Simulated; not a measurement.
Ideal-gas functions of BBrFH3OSi, SMILES `O[SiH2]B(F)Br` at 298.15 K and 1 bar, from a frequency run at PBE0-D4/def2-TZVP.

Molar mass 156.82 g/mol, point group C1 (symmetry number 1), electronic degeneracy 1, moments of inertia 150.994, 344.709, 488.688 u Å². Harmonic wavenumbers (cm⁻¹, unscaled): 36, 93, 178, 260, 284, 315, 400, 597, 731, 797, 813, 911, 929, 955, 1331, 2196, 2232, 3896.

Use S(trans) = R[1.5 ln M + 2.5 ln T − 1.1517]; rotational temperatures θ = 24.2544 K / I; S(rot) = R[ln(√π/σ · √(T³/θAθBθC)) + 1.5]; for each mode x = 1.438777 ν̃/T, S = R[x/(eˣ − 1) − ln(1 − e⁻ˣ)] and H = RT x/(eˣ − 1); 1 cm⁻¹ = 0.0119627 kJ/mol; R = 8.31446 J/(mol·K).

Q: By hand: the entropy, in J/(mol·K).

A: Translation 171.9. Rotation: θ = 0.1606, 0.0704, 0.0496 K, giving 119.4. Vibration, mode by mode: 22.88, 15.05, 9.83, 6.95, 6.32, 5.59, 4.03, 1.90, 1.14, 0.88, 0.82, 0.56, 0.52, 0.47, 0.10, 0.00, 0.00, 0.00, in all 77.0. Electronic 0.0. Sum 368.3 J/(mol·K).

Q: By hand: H − E and G − E in kJ/mol, counted from the electronic energy.

A: Zero-point energy ½ × 16954 × 0.0119627 = 101.4; thermal vibration 11.6; translation, rotation and pV give 4 RT = 9.9. H − E = 122.9 kJ/mol, and G − E = 122.9 − 298.15 × 368.3/1000 = 13.1 kJ/mol.

Vibration gives 21 % of the entropy, 37.9 J/(mol·K) of it from the modes under 150 cm⁻¹: soft modes count most, and the harmonic formula is weakest for them. The sum counts one conformer and one mirror image; others add a mixing term.

Wall times of runs on this molecule (8 atoms): PBE0-D4/def2-TZVP relaxation, 48 s; PBE0-D4/def2-TZVP vibrational analysis, 2.2 min. They ran on 4 threads of Arm Neoverse V1 (where recorded). Some hosts were shared with other jobs. The program was a development build.
